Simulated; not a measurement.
N IV, 4 electrons, occupied as [He] 2s2. Method: non-relativistic Kohn-Sham, PBE, spin-unpolarised, spherical densities, point nucleus; computed with a radial shooting solver on a logarithmic mesh with Libxc functionals.

Normalised radial functions P(r) = r R(r), r in bohr:

r,1s,2s
0.009666,0.3180,0.0880
0.01181,0.3826,0.1058
0.01442,0.4589,0.1268
0.01761,0.5481,0.1514
0.02151,0.6514,0.1798
0.02628,0.7695,0.2122
0.03184,0.8969,0.2469
0.03889,1.0429,0.2863
0.0475,1.1998,0.3280
0.05801,1.3623,0.3701
0.07085,1.5226,0.4095
0.08654,1.6693,0.4420
0.1057,1.7883,0.4615
0.1281,1.8610,0.4612
0.1564,1.8769,0.4327
0.1911,1.8179,0.3667
0.2334,1.6769,0.2558
0.285,1.4585,0.0963
0.3482,1.1818,-0.1084
0.4252,0.8790,-0.3450
0.5152,0.5999,-0.5792
0.6293,0.3573,-0.7984
0.7686,0.1838,-0.9524
0.9388,0.0789,-1.0025
1.147,0.0272,-0.9313
1.401,0.0071,-0.7574
1.711,0.0013,-0.5320
2.073,0.0002,-0.3239
2.532,0.0000,-0.1589
3.092,0.0000,-0.0612
3.777,0.0000,-0.0176

1s: eigenvalue -450.58 eV, 0 radial nodes, <r> = 0.229 bohr, 90 % of the charge inside 0.410 bohr. 2s: eigenvalue -68.081 eV, 1 radial node at r = 0.315 bohr, <r> = 1.11 bohr, 90 % of the charge inside 1.71 bohr.

The calculation behind this took 0.05 s (wall time) on one thread (processor not recorded).
